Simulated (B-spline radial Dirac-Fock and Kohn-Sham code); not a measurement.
# Photoelectron lines of Po⁶⁺ at 240 eV

System: the Po⁶⁺ ion in the configuration [Xe] 4f14 5d10.

These are calculated numbers from a B-spline atomic structure program; the model is the independent-particle Dirac-Slater model, thresholds from Dirac-Fock. The asymmetry parameter β is from the dipole term alone. Kinetic energies are from the vacuum level.

```csv
subshell,electrons,binding (eV),kinetic (eV),σ (kb),β
O2 (5p1/2),2,212.7,27.26,82.0,0.63
O3 (5p3/2),4,185.5,54.54,?,?
O4 (5d3/2),4,111.4,128.6,63.3,-0.27
O5 (5d5/2),6,107.8,132.2,102,-0.55
```

Question: What are σ and β for O3 (5p3/2)?

Answer: σ = 205 kb, the largest of all subshells and 45 % of the total, and β = -0.39.

Run: 6.8 s of CPU time on 1 thread of Intel(R) Xeon(R) Platinum 8375C CPU @ 2.90GHz (shared host), peak memory 0.41 GiB.
